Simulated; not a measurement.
The numbers below are computed, except where a source is named.
Np3+, configuration [Rn] 5f4 (the NIST ground configuration).

Code: a radial shooting solver on a logarithmic mesh with Libxc functionals. Model: scalar-relativistic Kohn-Sham, LDA (Slater exchange, Perdew-Wang correlation), spin-polarised, spherical densities, finite nucleus; open shells are filled with parallel spins first (spin-orbit coupling, left out, can overturn this in heavy ions); Fermi nuclear charge, rms radius 5.7436 fm.

Energy parts (Ry):
| part | energy |
|---|---|
| total | -57465.5579 |
| kinetic | 67772.9099 |
| electron-nucleus | -145514.0553 |
| Hartree | 21208.1962 |
| exchange-correlation | -932.6088 |

Orbitals (lengths in bohr, moments of r in powers of bohr; <r^-3> diverges for s and p1/2):
orbital  occ.  eigenvalue (Ry)  <r^-3>      <r>   <1/r>
1s down     1        -8743.424       -  0.01345   124.9
1s up       1        -8743.424       -  0.01345   124.9
2s up       1        -1643.344       -  0.05643   29.45
2s down     1        -1643.342       -  0.05643   29.45
2p up       3        -1362.061   49690  0.05270   24.48
2p down     3        -1362.060   49690  0.05270   24.48
3s up       1        -417.7503       -   0.1456   10.85
3s down     1        -417.7225       -   0.1456   10.85
3p up       3        -339.8365   12100   0.1500   9.454
3p down     3        -339.8079   12100   0.1500   9.454
3d up       5        -272.9979    1333   0.1365   8.763
3d down     5        -272.9749    1333   0.1365   8.763
4s up       1        -108.4050       -   0.3150   4.741
4s down     1        -108.3842       -   0.3150   4.741
4p up       3        -82.94307    3202   0.3397   4.161
4p down     3        -82.92379    3201   0.3397   4.161
4d up       5        -57.61316   322.1   0.3522   3.759
4d down     5        -57.59209   322.1   0.3522   3.760
4f up       7        -30.89025   72.30   0.3474   3.418
4f down     7        -30.86055   72.31   0.3473   3.419
5s up       1        -25.65508       -   0.6531   2.149
5s down     1        -25.55827       -   0.6521   2.153
5p up       3        -17.71697   769.9   0.7360   1.850
5p down     3        -17.59329   774.5   0.7346   1.855
5d up       5         -9.45218   63.17   0.8627   1.536
5d down     5         -9.30148   63.67   0.8608   1.540
6s up       1         -5.44220       -    1.427  0.9246
6s down     1         -5.28798       -    1.435  0.9186
6p up       3         -3.49764   130.2    1.738  0.7431
6p down     3         -3.37685   125.8    1.757  0.7336
5f up       4         -2.07142   6.485    1.337  0.9873
5f down     0         -1.91789   6.361    1.363  0.9756

The highest occupied level is 5f up at -28.183 eV. Spin moment in Bohr magnetons: 4. The spin density at the nucleus is -12.59 e/bohr^3 (1s 0.03, 2s -1.63, 3s -7.50, 4s 5.70, 5s -34.93, 6s 25.74). For comparison, the ionisation energy in NIST's Atomic Spectra Database is 33.8 eV (semi-empirical). In exact Kohn-Sham theory the highest level is minus the ionisation energy, but local and semilocal functionals leave it too shallow, through self-interaction and a potential that decays too fast; potentials with the right tail come closer. The density falls to 0.001 e/bohr^3 at r = 3.55 bohr. Summed over all electrons, <r^2> = 51.61 bohr^2, which gives a Langevin (diamagnetic) susceptibility term of -40.9 x 10^-6 cm^3/mol. The electron density at the nucleus is 7.433e+06 e/bohr^3 (large components only).

Cost: the calculation behind this took 0.31 s of wall time on one thread (processor not recorded).
